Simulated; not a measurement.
# A barrier at the coupled-cluster level

Start structure (C$_{2}$H$_{7}$Ga, singlet), relaxed at PBE0-D4/def2-TZVP:

```
10
angstrom
Ga 0.0811 -0.6514 -0.2508
H 0.2618 -2.1168 -0.8138
C -0.8680 0.6777 -1.3533
H -0.4232 0.7353 -2.3505
C 0.8118 -0.2223 1.5282
H -0.8631 1.6738 -0.9087
H -1.9084 0.3677 -1.4923
H 0.4440 -0.9322 2.2741
H 1.9017 -0.3205 1.5140
H 0.5622 0.7887 1.8531
```

The step: C₂H₇Ga ([CH3][GaH][CH3]) → C₂H₅Ga ([CH2][Ga][CH3]) + H₂; bonds formed: H2–H4; bonds broken: Ga1–H2, C3–H4. Program: an electronic-structure code. Basis: def2-TZVPP and def2-QZVPP. Cores are frozen in the correlated methods. Filled d shells of the heavier atoms are correlated. The def2 sets are not built for correlating such inner shells, so the correlated values are less sure here. Extrapolation: Hartree–Fock as exp(−7.88 √X), correlation as X^−2.97. Energies below are by CCSD(T) at an estimated basis limit (MP2 extrapolated from triple and quadruple zeta, plus CCSD(T) − MP2 in triple zeta).

(1) What are the electronic barrier and the energy of the step, from the start structure to the end structure? (To be estimated.)

The T1 diagnostic stays at or below 0.015. The restricted Hartree–Fock reference is unstable towards an unrestricted one at one or more of these structures.

Answers

(1) By the calculation: Barrier 73.37 kcal/mol; step energy 56.46 kcal/mol (uphill); reverse barrier, their difference, 16.91 kcal/mol. Barrier and step energy count from the start structure, the reverse barrier from the end structure.

The saddle point: One imaginary mode of 1257i cm⁻¹.
| pair | start (Å) | saddle (Å) | end (Å) |
| --- | --- | --- | --- |
| H2–H4 | 3.31 | 0.99 | 0.76 |
| Ga1–H2 | 1.58 | 1.85 | 2.44 |
| C3–H4 | 1.09 | 1.64 | 3.01 |

Zero-point energy (harmonic, PBE0-D4): ZPE is 48.51 kcal/mol at the start and 45.53 kcal/mol at the saddle, so the barrier goes from 73.37 to 70.39 kcal/mol.

Labels in which every atom is bracketed show which atoms are joined, not bond orders.

For scale, one of the runs: CCSD(T)/def2-TZVPP, 208 basis functions, launched by `dft run in.yaml --threads 4 --pin off --events-out ev --progress --plain --max-ram 9574MiB`. The run took 44 s on 4 CPU threads of an Arm Neoverse V2 (shared host), with 2.8 GiB of host memory at its peak.
